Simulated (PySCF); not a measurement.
**Finite-field polarisability of Co²⁺ (cobalt, charge +2)**

[Ar] 3d7, high-spin 4F determinant. All numbers are calculated (PySCF 2.14, no relativity, point nucleus, in dyall-av2z (16s12p7d2f, 101 functions)). Frozen: [Ar]. Energy changes in a uniform field (μhartree):

| axis | F (au) | HF | MP2 | CCSD | CCSD(T) |
| --- | --- | --- | --- | --- | --- |
| x | 0.0085 | -100.272 | -112.839 | -111.226 | -113.012 |
| x | 0.017 | -401.250 | -451.601 | -445.151 | -452.317 |
| y | 0.0085 | -100.272 | -112.839 | -111.226 | -113.012 |
| y | 0.017 | -401.250 | -451.601 | -445.151 | -452.317 |
| z | 0.0085 | -100.281 | -112.852 | -111.239 | -113.027 |
| z | 0.017 | -401.386 | -451.816 | -445.374 | -452.558 |

Q: Derive α along x at CCSD(T) from the two fields.

A: With ΔE = −αF²/2 − γF⁴/24, α = −(16 ΔE(F) − ΔE(2F))/(6F²) = 3.128 bohr³.

Q: And the mean polarisability at each level?

A: HF 2.775, MP2 3.123, CCSD 3.078, CCSD(T) 3.128 bohr³.

A double-zeta set is small for polarisabilities.
